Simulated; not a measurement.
BGeH6NSe (`B[Se][GeH2][NH2]`). The species carries charge 0 and has multiplicity 1.

Z-matrix (Å, degrees):
```
Ge
Se 1 2.400
N 1 1.825 2 115.6
H 1 1.534 2 106.6 3 -119.9
H 1 1.534 2 106.5 3 119.9
B 2 1.898 1 101.1 3 0.9
H 3 1.011 1 114.4 2 -63.1
H 3 1.011 1 114.4 2 62.8
H 6 1.192 2 121.9 1 -0.1
H 6 1.192 2 116.1 1 180.0
```

(1) What are the harmonic wavenumbers in cm⁻¹ at PBE0-D4/def2-TZVP (finite differences of forces, unscaled)? (An estimate is asked.)

## Answers

(1) The program gave: 23i, 171, 197, 215, 267, 365, 468, 580, 665, 694, 699, 753, 792, 855, 916, 939, 1174, 1585, 2164, 2174, 2599, 2704, 3561, 3654.

Wall-clock time of a run on this molecule: PBE0-D4/def2-TZVP vibrational analysis, 3.1 min. It ran on 4 threads of AMD EPYC 7B13. Shared host; development build.
